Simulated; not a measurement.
Reaction (ligand exchange at a Ga–C bond): `N#[C][Ga]([Cl])[Cl]` + NH₃ → `[NH2][Ga]([Cl])[Cl]` + `C#N`

Gas-phase electronic energies from the program, PBE0-D4/def2-TZVP geometries. CBS: MP2 limit from def2 TZ/QZ plus the TZ coupled-cluster correction, frozen cores. This one scheme is used for every species. Functionals use def2-TZVPP. B3LYP here is the variant with VWN-RPA as its local correlation; programs differ in this. HSE06 is defined as in plane-wave codes. For Ga outer-core shells are correlated without core-valence functions, which leaves a few kJ/mol of doubt a bond. Scalar relativity is left out up to krypton. Each species was taken in one conformer, which may not be the lowest.

| level | ΔE (kJ/mol) | difference from CCSD(T)/CBS |
| --- | --- | --- |
| LDA (SPW92) | -20.5 | -3.7 |
| PBE-D4 | -10.9 | 5.9 |
| revPBE-D4 | -9.1 | 7.7 |
| BLYP-D4 | -12.4 | 4.4 |
| B97M-V | -8.1 | 8.7 |
| PBE0-D4 | -11.7 | 5.1 |
| B3LYP-D4 | -13.5 | 3.3 |
| r2SCANh-D4 | -14.1 | 2.7 |
| r2SCAN0-D4 | -14.3 | 2.5 |
| HSE06-D4 | -11.5 | 5.3 |
| BHLYP-D4 | -14.0 | 2.8 |
| ωB97X-V | -14.5 | 2.3 |
| B2PLYP | -13.4 | 3.4 |
| PBE-QIDH | -12.5 | 4.3 |
| PBE | -10.7 | 6.1 |
| revPBE | -7.3 | 9.5 |
| BLYP | -11.7 | 5.1 |
| r2SCAN | -14.0 | 2.8 |
| PBE0 | -11.7 | 5.1 |
| B3LYP | -13.2 | 3.6 |
| r2SCAN0 | -14.4 | 2.4 |
| HSE06 | -11.5 | 5.3 |
| BHLYP | -14.4 | 2.4 |
| CAM-B3LYP | -17.1 | -0.3 |
| LC-ωPBE | -17.1 | -0.3 |
| RPA@PBE/def2-TZVPP | -7.8 | 9.0 |
| HF/def2-SVP | -14.8 | 2.0 |
| MP2/def2-SVP | -17.4 | -0.6 |
| CCSD/def2-SVP | -16.8 | 0.0 |
| HF/def2-TZVPP | -12.5 | 4.3 |
| MP2/def2-TZVPP | -12.0 | 4.8 |
| SCS-MP2/def2-TZVPP | -11.5 | 5.3 |
| CCSD/def2-TZVPP | -11.9 | 4.9 |
| CCSD(T)/def2-TZVPP | -10.8 | 6.0 |
| HF/def2-QZVPP | -13.2 | 3.6 |
| MP2/def2-QZVPP | -15.7 | 1.1 |
| SCS-MP2/def2-QZVPP | -14.9 | 1.9 |
| HF/CBS(def2) | -13.3 | 3.5 |
| MP2/CBS(def2) | -18.0 | -1.2 |
| CCSD/CBS(def2) | -17.9 | -1.1 |
| CCSD(T)/CBS | -16.8 | 0 |

Largest T1 diagnostic among the species: 0.014.

Leaving LDA and LC-ωPBE aside and taking each functional with its dispersion term where it has one, the values, not all of them listed here, spread over 9.0 kJ/mol, from CAM-B3LYP-D4 to B97M-V. LDA lies −9.8 kJ/mol from PBE without D4.

CCSD(T)/CBS has its own doubt, a few kJ/mol and more with outer-core shells, so smaller differences from it don't rank the levels.

Wall times of runs on species here (3 to 6 atoms): BLYP-D4/def2-TZVPP single point (4 runs), 0.3 to 2.5 s each on 2 to 4 threads; PBE0-D4/def2-TZVPP single point (4 runs), 0.3 to 3.4 s each on 2 to 4 threads; BHLYP-D4/def2-TZVPP single point (4 runs), 0.35 to 4.6 s each on 2 to 4 threads; B97M-V/def2-TZVPP single point (4 runs), 0.85 to 7 s each on 2 to 4 threads; CCSD(T)/def2-QZVPP single point (2 runs), 3.6 to 10 s each on 2 threads; PBE0-D4/def2-TZVP vibrational analysis (4 runs), 3.6 s to 2.2 min each on 2 to 4 threads. They ran on AMD EPYC 7R13 or Arm Neoverse V1 (where recorded). Some hosts were shared with other jobs. The program was a development build.
